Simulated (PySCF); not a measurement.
Start geometry of `[O+]#[C-]->[Ru]([Cl])([Cl])(<-[C-]#[O+])(<-[C-]#[O+])<-[C-]#[O+]` (cis-RuCl2(CO)4) from GFN2-xTB (Å):
```
atom  x, y, z in Å
Ru1    0.047   -0.078   -0.002
Cl2    0.030    0.002    2.356
C3     0.106   -0.010   -1.924
O4     0.499    0.001   -3.016
Cl5    2.355   -0.027   -0.052
C6    -1.905    0.020    0.213
O7    -2.965    0.004    0.483
C8     0.343    1.877    0.271
O9     0.674    2.867    0.721
C10    0.276   -1.872    0.309
O11    0.638   -2.868    0.673
```

Task: What comes out of this run: PySCF 2.14.0, PBE0-D3(BJ)/def2-SVP geometry optimisation, gas phase, def2 core potentials past Kr?

Result: 
```
atom  x, y, z in Å
Ru1    0.1148   -0.0094    0.1066
Cl2    0.1148   -0.0123    2.5082
C3     0.2173   -0.0071   -1.7953
O4     0.3011   -0.0049   -2.9279
Cl5    2.5159   -0.0345    0.0523
C6    -1.7843    0.0103    0.2480
O7    -2.9149    0.0234    0.3543
C8     0.3185    1.9359    0.2923
O9     0.4939    3.0385    0.4567
C10    0.2825   -1.9598    0.2867
O11    0.4385   -3.0656    0.4491
```

The energy falls by 16.7 kcal/mol over 10 energy and gradient evaluations, the largest force component goes from 0.1139 to 2.2e-04 Eh/bohr, and the atoms move by 0.207 Å rms after alignment. The bond that changes most is Ru1–C10 (ends: ruthenium bonded to 4 C and 2 Cl; carbon bonded to O and Ru), which lengthens by 0.130 Å. Bonds longer at the end by more than 0.005 Å: 5 of 10; shorter: 5. Among the angles that change most is Ru1–C3–O4, from 162.0° to 178.9°. Rotational constants go from 731.0, 645.0, 638.5 to 671.1, 641.2, 621.4 MHz. The orientation of the end geometry is arbitrary; only internal coordinates are fixed.

The run used 179 basis functions and 88 SCF cycles in all.

No PBE0-D3(BJ)/def2-SVP frequencies stand behind this structure, so it isn't proved a minimum.

Time and hardware: the PBE0-D3(BJ)/def2-SVP geometry optimisation behind this (11 atoms in its input) took 8.5 min of wall time on one thread of Intel Xeon at 2.5 GHz, with a peak memory of 0.84 GiB. The host was shared with other jobs, which can slow a run.
